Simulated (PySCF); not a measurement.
C2H7NSi2, SMILES C[Si@@H]1N=C[SiH2]1. Atoms are numbered in the order given.

```xyz
12

C      2.2218     0.8227    -0.0318
Si     0.7716    -0.3054    -0.4165
N     -0.5842     0.5621    -1.2542
C     -1.5768     0.4350    -0.4412
Si    -1.0063    -0.5754     1.1071
H      2.6869     1.1744    -0.9673
H      1.8928     1.7014     0.5437
H      2.9882     0.2888     0.5529
H      1.2345    -1.4814    -1.2109
H     -2.5609     0.8799    -0.6933
H     -1.6975    -1.8850     1.3203
H     -1.0391     0.1719     2.4039
```

The structure is a stationary point at B3LYP-D3(BJ)/def2-SVP. The structure was generated by enumeration; whether it is a known compound was not checked.

Calculation: PySCF with ωB97X/def2-TZVP.

ESP charges are fitted to the potential on shells at 1.4 to 2.0 van der Waals radii. Atomic charges (e):

```
atom    IAO  Löwdin  meta-Löwdin  ESP fit  Mulliken
----  -----  ------  -----------  -------  --------
C1    -0.72   -0.46        -0.59    -0.80     -0.47
Si2    0.81    0.20         0.68     0.76      0.34
N3    -0.53   -0.02        -0.46    -0.62     -0.33
C4    -0.20   -0.34        -0.15     0.29     -0.08
Si5    0.39    0.21         0.29    -0.19      0.09
H6     0.16    0.13         0.13     0.23      0.14
H7     0.16    0.13         0.13     0.22      0.14
H8     0.16    0.13         0.13     0.18      0.13
H9    -0.14   -0.03        -0.11    -0.14     -0.04
H10    0.13    0.11         0.11     0.05      0.12
H11   -0.11   -0.03        -0.08     0.01     -0.02
H12   -0.11   -0.03        -0.08     0.02     -0.02
```

**Question.** Give the Mayer and Wiberg (Löwdin basis) orders of the bonds. (The exact figures need the calculation; the answer reports its results.)

**Answer.** 
| bond | Mayer | Wiberg |
|---|---|---|
| C1–Si2 | 0.97 | 1.23 |
| Si2–N3 | 0.96 | 1.15 |
| N3–C4 | 1.88 | 2.32 |
| Si2–Si5 | 0.95 | 1.01 |
| C4–Si5 | 0.89 | 1.10 |
| C1–H6 | 0.95 | 0.90 |
| C1–H7 | 0.95 | 0.90 |
| C1–H8 | 0.95 | 0.90 |
| Si2–H9 | 0.95 | 0.91 |
| C4–H10 | 0.92 | 0.90 |
| Si5–H11 | 0.95 | 0.95 |
| Si5–H12 | 0.95 | 0.95 |
